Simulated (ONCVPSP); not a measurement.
plutonium (Pu): excitation energies, all-electron against ONCV

```
Element                 : plutonium (Pu)
Generator               : ONCVPSP 4.0.1
Type                    : optimised norm-conserving Vanderbilt (ONCV)
Functional              : PBEsol
Relativity              : scalar-relativistic
Frozen core             : [Xe] 4f14 5d10
Valence charge          : 16
Reference configuration : 5f6 6s2 6p6 7s2
Partial waves           : 6s+7s: rc 2.20 bohr, ncon 3, nbas 7, qcut 5.7 1/bohr, 2 projectors; 6p: rc 2.60 bohr, ncon 4, nbas 7, qcut 5.6 1/bohr, 2 projectors, debl 0.8 Ha; d scattering state at 0.03 Ha: rc 2.45 bohr, ncon 5, nbas 10, qcut 3.4 1/bohr, 3 projectors, debl 3.4 Ha; 5f: rc 1.30 bohr, ncon 3, nbas 6, qcut 9.7 1/bohr, local
Local potential         : the f channel
Core correction         : none
```

In the p channel the program set the typed energies aside and used -0.824, 0.250 Ha. In the d channel the program set the typed energies aside and used 0.050, 3.450, 6.850 Ha.

Energies are relative to the spin-unpolarised reference configuration 5f6 6s2 6p6 7s2; without spin polarisation the order of configurations can differ from experiment. Not all tests gave a result: 1 of 4 tests not solved or not reliable.

```tsv
valence configuration	charge	ΔE all-electron (eV)	error AE − PS (meV)
5f6 6s2 6p6 7s1	+1	6.357	-4.5
5f6 6s2 6p6 7s0	+2	18.006	-13
5f6 6s2 6p6 6d1 7s1	0	2.567	-11
```

Levels in the configuration 5f6 6s2 6p6 7s0:

```csv
level,all-electron (eV),pseudo (eV)
5f,-15.229,-15.231
6s,-62.480,-62.467
6p,-35.776,-35.769
```

Note: ghosts flagged at negative energy: s at -185.2 eV, p at -27.3 eV; GHOST(+) flagged for d at 221.8 eV. A true bound ghost makes a file unfit for plane-wave use.

Time and hardware: the ONCVPSP run behind this needed 11 s of wall time on one thread (processor not recorded).
